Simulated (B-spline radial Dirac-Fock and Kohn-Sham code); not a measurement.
Binding energies of Hs⁶²⁺ at several levels of theory

System: hassium as Hs⁶²⁺, [Kr] 4d10 (predicted ground configuration).

The density-functional columns are spherical, spin-unpolarised Dirac-Kohn-Sham results without Breit or QED terms: −ε is minus the orbital energy of the initial state and ΔSCF the difference of two total energies. The reference in the last column comes from Dirac-Fock ΔSCF + Breit + QED. All numbers are from a B-spline atomic structure program, in eV; a selection of levels is shown. For the 1s level of heavy atoms much of the gap between ΔSCF and the reference is the Breit and QED part, -1320.2 eV here; for other levels the error of the functional can be larger.

| level | LDA −ε | LDA ΔSCF | Dirac-Fock |
| --- | --- | --- | --- |
| K | 176835.3 | 177907.3 | 176559.7 |
| L1 | 38074.5 | 38316.7 | 38282.6 |
| L2 | 37137.3 | 37453.1 | 37226.3 |
| L3 | 28311.9 | 28535.9 | 28506.7 |
| M1 | 12584.3 | 12678.9 | 12741.5 |
| M2 | 12139.4 | 12241.5 | 12259.7 |
| M3 | 9986.3 | 10071.5 | 10111.5 |
| M4 | 9299.4 | 9398.8 | 9396.3 |
| M5 | 8912.4 | 9007.0 | 9014.3 |
| N1 | 5649.2 | 5698.4 | 5732.1 |
| N2 | 5442.3 | 5492.7 | 5506.2 |
| N3 | 4737.8 | 4782.1 | 4805.7 |
| N4 | 4424.3 | 4470.8 | 4464.7 |
| N5 | 4296.5 | 4341.5 | 4338.9 |

For the outermost level NIST gives 4339 ± 15 eV (theoretical); the differences from it are LDA −ε -42.50, LDA ΔSCF +2.53, Dirac-Fock -0.06 eV.

Values without a named source are computed, but for edge energies of neutral atoms, which are taken from tables.
